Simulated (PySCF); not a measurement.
29Si chemical shifts

[PySCF 2.14.0 with density-fitted response routines: GIAO PBE0/pcSseg-1 shieldings; structure optimised with GFN2-xTB; no solvent model; relativity neglected; single conformer; fast rotation and ring inversion assumed for equivalent nuclei]

Shieldings were converted by a linear fit to measured shifts: 29Si (scatter 8.9 ppm rms, 25.8 ppm with the 6 outliers that the fit left out vs TMS, solution or neat liquid). A few per cent of atoms miss by over 2 rms, more outside the fitted compound classes.

(1) Give the 29Si shifts of `CC(=S)[SiH]1O[SiH2]O[SiH2]O1`, `CS[C@H]([SiH3])[SiH2]P`, `CS[Si@](C)([SiH3])P`, `F[C@@H](Cl)[SiH2]CC(Cl)Cl`, `FC([SiH2]CCl)[SiH2]CCl`, `CC[SiH2][Si@H](Cl)N([SiH3])[SiH3]`, `C[C@@H](C=O)O[SiH2]P([SiH3])[SiH3]`.

(2) Order these by 29Si shift, lowest first.
A. Fc1cnn([SiH3])c1
B. SCC[SiH2]C(Cl)Cl
C. CCCC[Si@@H](P)SC

Results:

(1) 
```tsv
compound	environment	δ (ppm)
[CH3:1][C:2](=[S:3])[SiH:4]1[O:5][SiH2:6][O:7][SiH2:8][O:9]1	Si6/8: silicon bonded to 2 O, 2 H, in a 6-membered ring (×2)	-37.9
[CH3:1][C:2](=[S:3])[SiH:4]1[O:5][SiH2:6][O:7][SiH2:8][O:9]1	Si4: silicon bonded to C, 2 O, H, in a 6-membered ring	-71.1
[CH3:1][S:2][C@H:3]([SiH3:4])[SiH2:5][PH2:6]	Si5: silicon bonded to C, P, 2 H	-42.6
[CH3:1][S:2][C@H:3]([SiH3:4])[SiH2:5][PH2:6]	Si4: silicon bonded to C, 3 H	-72.2
[CH3:1][S:2][Si@:3]([CH3:4])([SiH3:5])[PH2:6]	Si3: silicon bonded to C, P, S, Si	3.6
[CH3:1][S:2][Si@:3]([CH3:4])([SiH3:5])[PH2:6]	Si5: silicon bonded to Si, 3 H	-93.9
F[C@@H](Cl)[SiH2]CC(Cl)Cl	silicon bonded to 2 C, 2 H	-42.4
FC([SiH2]CCl)[SiH2]CCl	silicon bonded to 2 C, 2 H (×2)	-37.8
[CH3:1][CH2:2][SiH2:3][Si@H:4]([Cl:5])[N:6]([SiH3:7])[SiH3:8]	Si4: silicon bonded to Cl, N, Si, H	-0.4
[CH3:1][CH2:2][SiH2:3][Si@H:4]([Cl:5])[N:6]([SiH3:7])[SiH3:8]	Si7/8: silicon bonded to N, 3 H (×2)	-46.6
[CH3:1][CH2:2][SiH2:3][Si@H:4]([Cl:5])[N:6]([SiH3:7])[SiH3:8]	Si3: silicon bonded to C, Si, 2 H	-65.7
[CH3:1][C@@H:2]([CH:3]=[O:4])[O:5][SiH2:6][P:7]([SiH3:8])[SiH3:9]	Si6: silicon bonded to O, P, 2 H	-21.7
[CH3:1][C@@H:2]([CH:3]=[O:4])[O:5][SiH2:6][P:7]([SiH3:8])[SiH3:9]	Si8/9: silicon bonded to P, 3 H (×2)	-76.2
```

(2) A (-45.4 ppm, silicon bonded to N, 3 H), B (-32.8 ppm, silicon bonded to 2 C, 2 H), C (-1.4 ppm, silicon bonded to C, P, S, H).

Run times: 10 timed runs behind this (PBE0/pcSseg-1 NMR shielding; inputs of 12 to 23 atoms) needed 31 s to 2.3 min of wall time each (median 74 s), on one thread of various Arm Neoverse processors. The hosts were shared, so the times are rough.
